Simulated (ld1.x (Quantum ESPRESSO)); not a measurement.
# Transferability test, PAW potential for Cs

- Element: Cs (Z = 55)
- Generator: ld1.x (Quantum ESPRESSO) 7.5
- Type: PAW
- Functional: PBE
- Relativity: scalar-relativistic
- Frozen core: [Kr] 4d10
- Valence charge: 9
- Reference configuration: 5s2 5p6 5d0 6s1 6p0
- Partial waves: 5s (bound): rcut 2.25, rcutus 2.65 bohr; 6s (bound): rcut 2.25, rcutus 2.65 bohr; 5p (bound): rcut 4.00, rcutus 4.50 bohr; 6p (bound, empty): rcut 4.00, rcutus 4.50 bohr; 5d (bound, empty): rcut 3.55, rcutus 4.70 bohr; 5d channel at 0.45 Ry: rcut 3.55, rcutus 4.70 bohr; 4f channel at 0.4 Ry: rcut 3.05, rcutus 3.25 bohr; 4f channel at 1 Ry: rcut 3.05, rcutus 3.25 bohr
- Local potential: all-electron potential smoothed inside 2.70 bohr (lloc = -1)
- Core correction: Bessel-smoothed model core, default radius (core density twice the valence density)
- Augmentation charge: PSQ, inside the norm-conserving radii

Energies are relative to the spin-unpolarised reference configuration 5s2 5p6 5d0 6s1 6p0; without spin polarisation the order of configurations can differ from experiment. Not all tests gave a result: test run stopped at test 5 of 7 (negative rho).

Its overlap operator is not positive definite in a basis up to 400 Ry (lowest eigenvalue s -0.19, p -1.06, d -1.07), so the file is unfit for use: the generalised eigenproblem breaks down once the basis is large enough, and its test numbers describe a broken file.

| valence configuration | charge | ΔE all-electron (eV) | error AE − PS (meV) |
| --- | --- | --- | --- |
| 5s2 5p6 5d0 6s0 6p0 | +1 | 3.864 | -21 |
| 5s2 5p6 5d0 6s0.5 6p0 | +0.5 | 1.471 | -2.5 |
| 5s2 5p6 5d0 6s0 6p1 | 0 | 1.371 | +0.1 |
| 5s2 5p6 5d1 6s0 6p0 | 0 | 1.672 | -6.6 |

The ghost test of this file was not conclusive.

Cost: the run behind this needed 2.3 s (wall time) on one thread (processor not recorded).
